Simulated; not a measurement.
The numbers below are computed, except where a source is named.
Species: Mt. Configuration: [Rn] 5f14 6d7 7s2 (a chosen configuration; the ground configuration is not known). Level of theory: Dirac Kohn-Sham, BP86, spin-unpolarised, spherical densities, finite nucleus; open shells are shared between the two j in proportion to 2j + 1; Fermi nuclear charge, rms radius 6.02 fm (estimated from 0.836 A^(1/3) + 0.57 fm) (a radial shooting solver on a logarithmic mesh with Libxc functionals).

Unscreened Slater integrals over Kohn-Sham orbitals (cm^-1). Large and small components are both included. Empty in this configuration: 7p1/2.

integral,value
"F0(6d5/2,6d5/2)",96563
"F2(6d5/2,6d5/2)",49729
"F4(6d5/2,6d5/2)",32688
"F0(6d5/2,6d3/2)",100810
"F2(6d5/2,6d3/2)",51938
"G2(6d5/2,6d3/2)",51647
"G4(6d5/2,6d3/2)",34073
"F0(6d5/2,7s1/2)",81631
"G2(6d5/2,7s1/2)",31641
"F0(6d5/2,6p3/2)",114310
"F2(6d5/2,6p3/2)",54025
"G1(6d5/2,6p3/2)",60541
"G3(6d5/2,6p3/2)",37734
"F0(6d5/2,7p1/2)",66842
"G3(6d5/2,7p1/2)",15607
"F0(6d3/2,6d3/2)",105670
"F2(6d3/2,6d3/2)",54980
"F0(6d3/2,7s1/2)",83875
"G2(6d3/2,7s1/2)",28468
"F0(6d3/2,6p3/2)",121640
"F2(6d3/2,6p3/2)",60299
"G1(6d3/2,6p3/2)",71442
"G3(6d3/2,6p3/2)",44487
"F0(6d3/2,7p1/2)",68026
"G1(6d3/2,7p1/2)",19436
"F0(7s1/2,7s1/2)",73612
"F0(7s1/2,6p3/2)",90000
"G1(7s1/2,6p3/2)",12255
"F0(7s1/2,7p1/2)",62680
"G1(7s1/2,7p1/2)",39324
"F0(6p3/2,6p3/2)",148680
"F2(6p3/2,6p3/2)",81308
"F0(6p3/2,7p1/2)",71041
"G2(6p3/2,7p1/2)",4496.3
"F0(7p1/2,7p1/2)",55669

Time and hardware: the calculation behind this took 0.3 s (wall time) on one thread (processor not recorded).
